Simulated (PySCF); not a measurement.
H₅GaGe (SMILES [GaH2][GeH3]), singlet, at a GFN2-xTB geometry (such geometries of metal compounds can be far from the true shape); HF/6-31G, IEF-PCM(water) in PySCF.

This input is right and runs as meant.

PySCF was given this input:
```python
from pyscf import gto, scf, solvent

mol = gto.M(
    atom='''
Ga   -1.21455644   -0.08224072   -0.28881230
Ge    1.13951496    0.07921847    0.27183005
H     1.96689899   -1.11300814   -0.15397235
H     1.90838093    1.23517295   -0.33002074
H     1.48007651    0.19713875    1.74125708
H    -2.33070170    0.96707405    0.13751887
H    -1.83788367   -1.27190630   -1.14016315
''',
    basis='6-31g',
    verbose=4,
)

mf = scf.RHF(mol)
mf = mf.PCM()
mf.with_solvent.method = 'IEF-PCM'
mf.with_solvent.eps = 78.3553
mf.kernel()
```

It converges to -4000.81287 Eh.

Edit:
```diff
 mf = scf.RHF(mol)
-mf = mf.PCM()
-mf.with_solvent.method = 'IEF-PCM'
-mf.with_solvent.eps = 78.3553
+mf.PCM()
 mf.kernel()
```

### Question
What happens when this is run?

### Answer
mf.PCM() returns a new object, which wasn't kept. The run ends without an error, but with the wrong result: -4000.80514 Eh against -4000.81287 Eh for the correct input (4.85 kcal/mol).

Edit:
```diff
 mf.with_solvent.method = 'IEF-PCM'
-mf.with_solvent.eps = 78.3553
+mf.with_solvent.eps = 'water'
 mf.kernel()
```

### Question
Predict the outcome of the edited job.

### Answer
Eps was given the solvent's name. The program stops before any SCF cycle: `TypeError: unsupported operand type(s) for -: 'str' and 'float'`.
